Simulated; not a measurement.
One change: `C[Se]BCl` becomes `CSBCl`.

PBE0-D4/def2-TZVP geometries, multiplicity 1. Each molecule was computed in one conformer, which needn't be the lowest.

Scalar relativity is left out up to krypton.

| property | `C[Se]BCl` |
| --- | --- |
| HOMO energy (ωB97M-V/def2-TZVPP) / eV | -9.40 |
| HOMO–LUMO gap (ωB97M-V/def2-TZVPP) / eV | 10.14 |
| LUMO energy (PBE/def2-TZVPP) / eV | -2.09 |
| size of the dipole moment (PBE/def2-TZVPP) / D | 2.24 |
| LUMO energy (ωB97M-V/def2-TZVPP) / eV | 0.74 |
| HOMO energy (PBE0/def2-TZVPP) / eV | -7.31 |

Q: Give the same properties after the change, and the shifts. (An estimate is asked.)

A: The calculation gave: 
| property | `CSBCl` | shift |
| --- | --- | --- |
| HOMO energy (ωB97M-V/def2-TZVPP) / eV | -9.85 | -0.45 |
| HOMO–LUMO gap (ωB97M-V/def2-TZVPP) / eV | 10.77 | 0.63 |
| LUMO energy (PBE/def2-TZVPP) / eV | -1.98 | 0.11 |
| size of the dipole moment (PBE/def2-TZVPP) / D | 2.44 | 0.20 |
| LUMO energy (ωB97M-V/def2-TZVPP) / eV | 0.92 | 0.18 |
| HOMO energy (PBE0/def2-TZVPP) / eV | -7.72 | -0.41 |

With PBE0 the HOMO falls by 0.41 eV and the LUMO rises by 0.14 eV, so the gap widens by about 0.55 eV. PBE moves the HOMO by -0.32 eV and ωB97M-V by -0.45 eV. Dipoles are sizes alone; their direction can turn.

Spin–orbit coupling is left out; it splits and shifts lone-pair levels of the heavy atoms by tenths of an eV.

Positive LUMOs are unbound, so they and the gaps depend on the basis.

Wall-clock times of runs on species here (8 atoms): PBE0-D4/def2-TZVPP single point (2 runs), 2.4 to 3.7 s each; B97M-V/def2-TZVPP single point (2 runs), 7 to 11 s each; PBE0-D4/def2-TZVP relaxation (2 runs), 47 to 76 s each; PBE0-D4/def2-TZVP vibrational analysis (2 runs), 91 s to 2 min each. They ran on 2 to 4 threads of Arm Neoverse V1 (where recorded). Some hosts were shared with other jobs. The program was a development build.
